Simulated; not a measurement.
Starting geometry of a relaxation: CuCl2 (intended: SMILES [Cl][Cu][Cl]), bond Cu1-Cl3 stretched by 0.9 A.

```xyz
3

Cu     0.2145     0.0527    -0.2029
Cl     1.6696     0.4103    -1.5798
Cl    -1.8842    -0.4630     1.7826
```
Charge 0, spin multiplicity 2.

Method: PBE0/def2-TZVP, unrestricted.

After 7 energy evaluations the energy has fallen by 164.5 kJ/mol and the intended bonds are there. Against the start: Newly counted as bonds: Cu1–Cl3 (2.93 → 2.06 Å). The end point (D∞h): minimum.

Final geometry:
```xyz
3

Cu     0.0000     0.0000     0.0000
Cl     1.4744     0.3623    -1.3950
Cl    -1.4744    -0.3623     1.3950
```

At the end point <S²> = 0.76. This linear structure has bending modes that are not degenerate, as happens for one component of a Π or Δ state; one real determinant describes such a state only in part. The multiplicity was held at 2; other spin states were not compared, and one may lie lower. Bonds are judged by distance (1.2 times the sum of covalent radii, 1.32 for bridging hydrogen, 1.5 where pieces are held stiffly; atoms across a flat four-ring of two O, N, S or halogen bridges, and doubly bridged s-block atoms, are not joined).
